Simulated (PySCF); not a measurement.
# A survey of $^{31}$P NMR shifts

[PySCF 2.14.0 with density-fitted response routines: geometry: GFN2-xTB; shielding tensors at PBE0/pcSseg-1 (GIAO); a single conformation; isolated molecule; rapidly exchanging positions averaged; relativity neglected]

Shieldings were converted by a linear fit to measured shifts: $^{31}$P: δ = 270.09 − 0.828σ (rms 18.1 ppm, 64 shifts vs H3PO4, solution or neat liquid). A few per cent of atoms miss by over 2 rms, more outside the fitted compound classes.

Order these by $^{31}$P shift, lowest first.
A. F[Si](F)(F)[Si@@H](P)C1CCC1
B. O=[P@H]1C=C[C@H](C(F)(F)F)C=C1
C. Cc1coc(F)p1
D. C[P@@H](=O)c1ccc(F)cc1

## Answers

A (-255.1 ppm, phosphorus bonded to Si, 2 H), B (-29.9 ppm, phosphorus bonded to 2 C, O, H, in a 6-membered ring), D (-7.0 ppm, phosphorus bonded to 2 C, O, H), C (25.6 ppm, phosphorus bonded to 2 C, in a 5-membered ring).

Timing: 4 timed runs behind this (PBE0/pcSseg-1 NMR shielding; inputs of 11 to 20 atoms) took 14 s to 2 min of wall time each, on one thread of Arm Neoverse N1 or Arm Neoverse V1 (where recorded). Some hosts were shared, so the times are rough.
